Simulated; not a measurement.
Species: neutral californium. Configuration: [Rn] 5f10 7s2.

Calculated with a radial shooting solver on a logarithmic mesh with Libxc functionals: scalar-relativistic Kohn-Sham, LDA (Slater exchange, Perdew-Wang correlation), spin-polarised, spherical densities, finite nucleus; open shells are filled with parallel spins first (spin-orbit coupling, left out, can overturn this in heavy ions); Fermi nuclear charge, rms radius 5.84 fm (estimated from 0.836 A^(1/3) + 0.57 fm); hard spherical wall at 2.5 bohr.

Energy parts (hartree):
| part | energy |
|---|---|
| total | -32888.0960 |
| kinetic | 39788.6733 |
| electron-nucleus | -84447.5545 |
| Hartree | 12287.7794 |
| exchange-correlation | -516.9942 |

Orbitals (lengths in bohr, moments of r in powers of bohr):
orbital  occ.  eigenvalue (hartree)      <r>
1s down     1             -4973.739  0.01241
1s up       1             -4973.739  0.01241
2s up       1             -952.0016  0.05202
2s down     1             -952.0005  0.05202
2p up       3             -772.4181  0.04937
2p down     3             -772.4171  0.04937
3s up       1             -243.9562   0.1344
3s down     1             -243.9385   0.1344
3p up       3             -194.8275   0.1401
3p down     3             -194.8090   0.1401
3d up       5             -156.1388   0.1279
3d down     5             -156.1237   0.1279
4s up       1             -63.17952   0.2892
4s down     1             -63.16640   0.2892
4p up       3             -47.17091   0.3143
4p down     3             -47.15877   0.3143
4d up       5             -32.45884   0.3250
4d down     5             -32.44548   0.3250
4f up       7             -17.37715   0.3160
4f down     7             -17.35851   0.3160
5s up       1             -13.27742   0.5908
5s down     1             -13.22107   0.5901
5p up       3              -8.19118   0.6705
5p down     3              -8.12131   0.6696
5d up       5              -3.25641   0.7841
5d down     5              -3.17630   0.7832
6s up       1              -0.89610    1.278
6s down     1              -0.82453    1.282
6p up       3               0.36850    1.436
6p down     3               0.42763    1.440
5f up       7               1.14452    1.097
5f down     3               1.22370    1.101
6d up       0               1.84517    1.553
6d down     0               1.89276    1.557
7s up       1               3.15561    1.563
7s down     1               3.20228    1.562
6f up       0               3.86761    1.486
6f down     0               3.91375    1.484
7p up       0               4.54795    1.528
7p down     0               4.59694    1.526

The highest occupied level is 7s down at 87.138 eV. The configuration is held as typed, so some empty levels lie below it. The pressure on the wall is 6610 GPa. The density falls to 0.001 e/bohr^3 at r = 2.45 bohr. Summed over all electrons, <r^2> = 51.30 bohr^2, which gives a Langevin (diamagnetic) susceptibility term of -40.6 x 10^-6 cm^3/mol. Spin moment in Bohr magnetons: 4.

Run time: the run behind this took 0.4 s of wall time on one thread of Arm Neoverse N1. The host was shared with other jobs.
